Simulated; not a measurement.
The francium ion Fr+, 86 electrons, occupied as [Xe] 4f14 5d9 6s2 6p6 6d1 (not the ground configuration). Calculated with a radial shooting solver on a logarithmic mesh with Libxc functionals: scalar-relativistic Kohn-Sham, PBE, spin-polarised, spherical densities, finite nucleus; open shells are filled with parallel spins first (spin-orbit coupling, left out, can overturn this in heavy ions); Fermi nuclear charge, rms radius 5.6951 fm.

Normalised radial functions P(r) = r R(r), r in bohr:

r	5d up	6d down
0.00239	0.0002	0.0000
0.003291	0.0004	0.0001
0.004532	0.0010	0.0002
0.006192	0.0022	0.0006
0.008527	0.0052	0.0013
0.01165	0.0114	0.0029
0.01604	0.0252	0.0063
0.02209	0.0531	0.0133
0.03018	0.1038	0.0260
0.04156	0.1897	0.0476
0.05678	0.3033	0.0760
0.07819	0.4089	0.1022
0.1077	0.4019	0.0999
0.1471	0.1727	0.0416
0.2026	-0.2680	-0.0691
0.279	-0.6045	-0.1502
0.3811	-0.4289	-0.0975
0.5249	0.2828	0.0880
0.7171	0.9732	0.2389
0.9875	1.1226	0.1837
1.36	0.7442	-0.0847
1.858	0.3127	-0.3861
2.559	0.0761	-0.5592
3.523	0.0096	-0.5380
4.814	0.0006	-0.3814
6.629	0.0000	-0.1829
9.056	0.0000	-0.0587
12.47	0.0000	-0.0107

5d up: eigenvalue -71.718 eV, 2 radial nodes at r = 0.169, 0.470 bohr, <r> = 1.02 bohr, 90 % of the charge inside 1.49 bohr. 6d down (empty): eigenvalue -5.144 eV, 3 radial nodes at r = 0.168, 0.458, 1.25 bohr, <r> = 3.60 bohr, 90 % of the charge inside 5.50 bohr.

The run behind this took 0.3 s of wall time on one thread (processor not recorded).
